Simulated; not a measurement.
Q: These are the eigenvalues of the occupied orbitals of an atom or ion with whole-number occupations (Ry). Method: scalar-relativistic Kohn-Sham, LDA (Slater exchange, Perdew-Wang correlation), spin-unpolarised, spherical densities, finite nucleus; Fermi nuclear charge, rms radius of each element as measured or else 0.836 A^(1/3) + 0.57 fm; computed with a radial shooting solver on a logarithmic mesh with Libxc functionals.

orbital  eigenvalue
1s        -7857.639
2s        -1450.818
2p        -1219.630
3s        -361.7234
3p        -296.9460
3d        -237.5675
4s        -89.74849
4p        -68.54473
4d        -46.15678
4f        -22.05161
5s        -19.21912
5p        -12.79703
5d         -5.82837
6s         -2.98180
6p         -1.49935
7s         -0.35148
5f         -0.01174

Which element is it, and in what charge state? The configuration may be excited.

A: Z = 89, actinium, charge 0: Ac in [Rn] 5f1 7s2. The list shows which subshells hold electrons but not how many an open one holds; the 1s level, -3928.8 hartree, gives Z - s = 88.6 by -(Z - s)^2/2, which with screening and relativity narrows Z to a few neighbours, and the depths of the outer levels then fix element, charge and occupations together.

Run time: the calculation behind this took 2.5 s of wall time on one thread (processor not recorded).
